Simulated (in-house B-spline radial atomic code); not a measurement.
Inner levels of meitnerium as electrons are removed. A shift is the extra binding of the orbital against the neutral atom ([Rn] 5f14 6d7 7s2). Computed with a B-spline radial code for spherical atoms: non-relativistic Hartree-Fock, average of the configuration, point nuclei.

This level leaves out relativity, spin-orbit splitting included, which matters for heavy ions.

```csv
ion,configuration,shift of 2p (eV),shift of 2s (eV),shift of 1s (eV),radius of 2p (bohr),radius of 2s (bohr),radius of 1s (bohr),Σ<r²> (bohr²),change of density at nucleus (bohr⁻³)
Mt90+,[Ar] 3d1,8163.66,8084.46,8406.22,0.048034,0.057075,0.013854,0.18739,-3523.49
Mt91+,[Ne] 3s2 3p6,?,?,?,?,?,?,?,?
Mt92+,[Ne] 3s2 3p5,8679.77,8588.34,8974.85,0.047989,0.056991,0.013853,0.15434,-2827.51
Mt93+,[Ne] 3s2 3p4,?,?,?,?,?,?,?,?
Mt94+,[Ne] 3s2 3p3,9173.76,9069.26,9543.72,0.047922,0.056908,0.013851,0.11742,-2105.78
Mt95+,[Ne] 3s2 3p2,9422.7,9311.52,9830.76,0.047889,0.056866,0.01385,0.099291,-1740.41
Mt96+,[Ne] 3s2 3p1,9672.94,9554.99,10119.5,0.047855,0.056823,0.013848,0.081374,-1372.01
Mt97+,[Ne] 3s2,?,?,?,?,?,?,?,?
Mt98+,[Ne] 3s1,10161.7,10024.4,10677.2,0.047793,0.05678,0.013847,0.043993,-14067.5
Mt99+,[He] 2s2 2p6,10400.1,10250,10945.8,0.047765,0.056757,0.013846,0.024513,-27293.9
```

Question: Fill in the row of Mt91+.

Answer: shift of 2p (eV): 8434.73; shift of 2s (eV): 8349.69; shift of 1s (eV): 8693.02; radius of 2p (bohr): 0.047995; radius of 2s (bohr): 0.057032; radius of 1s (bohr): 0.013854; Σ<r²> (bohr²): 0.17313; change of density at nucleus (bohr⁻³): -3183.86.

Question: Fill in the row of Mt93+.

Answer: shift of 2p (eV): 8926.11; shift of 2s (eV): 8828.2; shift of 1s (eV): 9258.41; radius of 2p (bohr): 0.047956; radius of 2s (bohr): 0.056949; radius of 1s (bohr): 0.013852; Σ<r²> (bohr²): 0.13577; change of density at nucleus (bohr⁻³): -2468.14.

Question: Fill in the row of Mt97+.

Answer: shift of 2p (eV): 9924.47; shift of 2s (eV): 9799.65; shift of 1s (eV): 10410.1; radius of 2p (bohr): 0.04782; radius of 2s (bohr): 0.05678; radius of 1s (bohr): 0.013847; Σ<r²> (bohr²): 0.063668; change of density at nucleus (bohr⁻³): -1000.61.

Time and hardware: 11 timed runs behind this took 0.02 to 0.13 s of wall time each (median 0.03 s), on one thread (processor not recorded).
